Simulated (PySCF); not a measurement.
Unknown compound

The spectra below were simulated for a compound C4H9NSi.

1H NMR (500 MHz, computed): δ 7.72 (d, 1H), 4.95 (s, 3H), 1.80 (m, 1H), 0.94 (m, 2H), 0.70 (m, 2H).

13C{1H} NMR (computed): δ 183.4 (CH), 26.4 (CH), 8.0 (CH2).

[PySCF 2.14: PBE0/pcSseg-1 with gauge-including orbitals; GFN2-xTB structure; one conformer; isolated molecule; non-relativistic; rapidly exchanging positions averaged]

Scale: 1H (σref 31.72) and 13C (σref 186.93) against TMS (reference shieldings calculated alike).

Problem. Choose the structure that fits.
A. C#C[SiH2]N(C)C
B. C=N[SiH2]C1CC1
C. [SiH3]/N=C/C1CC1

Solution. C. 

Rings plus π bonds: 2 (1 ring in the answer). 3 carbon signals for 4 carbons: some carbons are equivalent by symmetry or fast rotation. Carbon types of the structure: 2 × CH, 2 × CH2, leaving 3 H on heteroatoms. δC 183.4: C=N carbon. δC 26.4, 8.0: three-membered-ring carbon; carbons of three-membered rings are unusually shielded. δH 7.72: hydrogen on a C=N carbon. δH 4.95: hydrogen on a silicon bonded to N. δH 1.80, 0.94, 0.70: hydrogen on a three-membered-ring carbon.

The others: C=N[SiH2]C1CC1 would give 6 signals for carbon-bound and other non-exchanging H, not 5; C#C[SiH2]N(C)C would give 3 signals for carbon-bound and other non-exchanging H, not 5.

Shifts are as computed. Against solution values, carbons near 30 ppm lie about +3 ppm off and those near 130 ppm about +5 ppm. Of 1211 compounds with measured shifts, 218 miss one by over three times the rms of a fit or turn the order of signals round; such compounds aren't used in these exercises. Multiplicities follow the n + 1 count of equivalent neighbours, as no J values were calculated; m marks all less simple cases, F and P coupling included.

Time and hardware: 3 timed runs behind this (PBE0/pcSseg-1 NMR shielding; inputs of 15 atoms) took 15 to 71 s of wall time each, on one thread of Arm Neoverse V2 or Intel Xeon at 2.5 GHz (where recorded). Some hosts were shared with other jobs.
